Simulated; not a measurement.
Species: Mt. Configuration: [Hg] 5f14 6p4 6d9 7s2 (a chosen configuration; the ground configuration is not known). Calculated with a radial shooting solver on a logarithmic mesh with Libxc functionals: scalar-relativistic Kohn-Sham, BP86, spin-polarised, spherical densities, point nucleus; open shells are filled with parallel spins first (spin-orbit coupling, left out, can overturn this in heavy ions).

Local quantities along the radius. ELF = 1/(1 + alpha^2) is the electron localisation function; alpha = (tau - tau_W)/tau_unif compares the Pauli kinetic energy density with that of the uniform gas (summed over spins); -r V(r) is the screened charge that the Kohn-Sham potential of spin up presents (atomic units). tau is taken from the large components.

r (bohr)	ELF	alpha	-r V(r)
0.001004	1.000	0.01760	108.2
0.001178	1.000	0.02023	108.0
0.001371	0.999	0.02335	107.8
0.001609	0.999	0.02754	107.6
0.001873	0.999	0.03269	107.4
0.002198	0.998	0.03987	107.1
0.002559	0.998	0.04910	106.8
0.003003	0.996	0.06257	106.4
0.003496	0.994	0.08076	106.0
0.004102	0.988	0.1087	105.5
0.004776	0.978	0.1486	105.0
0.005604	0.957	0.2131	104.3
0.006524	0.913	0.3086	103.6
0.007656	0.822	0.4648	102.8
0.008913	0.681	0.6851	101.8
0.01046	0.505	0.9894	100.8
0.01218	0.380	1.277	99.58
0.01429	0.332	1.419	98.19
0.01664	0.369	1.308	96.72
0.01952	0.484	1.033	95.00
0.02273	0.619	0.7848	93.17
0.02667	0.721	0.6215	91.03
0.03105	0.755	0.5697	88.77
0.03644	0.715	0.6308	86.15
0.04242	0.594	0.8271	83.41
0.04978	0.424	1.166	80.27
0.05795	0.348	1.370	77.03
0.068	0.420	1.176	73.40
0.07917	0.577	0.8559	69.74
0.0929	0.687	0.6744	65.63
0.1082	0.670	0.7013	61.51
0.1269	0.509	0.9827	56.99
0.1478	0.349	1.367	52.55
0.1734	0.389	1.253	47.86
0.2019	0.581	0.8499	43.41
0.2369	0.700	0.6539	38.76
0.2758	0.664	0.7121	34.47
0.3236	0.455	1.095	30.14
0.3767	0.291	1.561	26.22
0.4421	0.406	1.210	22.39
0.5147	0.608	0.8032	18.95
0.604	0.648	0.7363	15.55
0.7031	0.574	0.8615	12.68
0.8251	0.468	1.065	10.11
0.9606	0.419	1.179	8.083
1.127	0.429	1.153	6.326
1.312	0.454	1.097	4.940
1.54	0.465	1.073	3.741
1.793	0.469	1.064	2.833
2.104	0.472	1.057	2.103
2.449	0.463	1.078	1.591
2.874	0.418	1.179	1.200
3.346	0.333	1.415	0.9300
3.927	0.209	1.946	0.7129
4.571	0.098	3.027	0.5326
5.364	0.030	5.681	0.3457
6.245	0.007	12.19	0.2450
7.329	0.001	32.73	0.2306
8.532	0.000	102.1	0.2025

On this mesh the ELF has minima near r = 0.014, 0.058, 0.15, 0.38, 0.96 bohr, which separate the shells, and maxima near 0.031 (0.75), 0.093 (0.69), 0.24 (0.70), 0.60 (0.65), 2.1 (0.47).

The run behind this took 0.55 s on one thread of Arm Neoverse N1. The host was shared, so the time is rough.
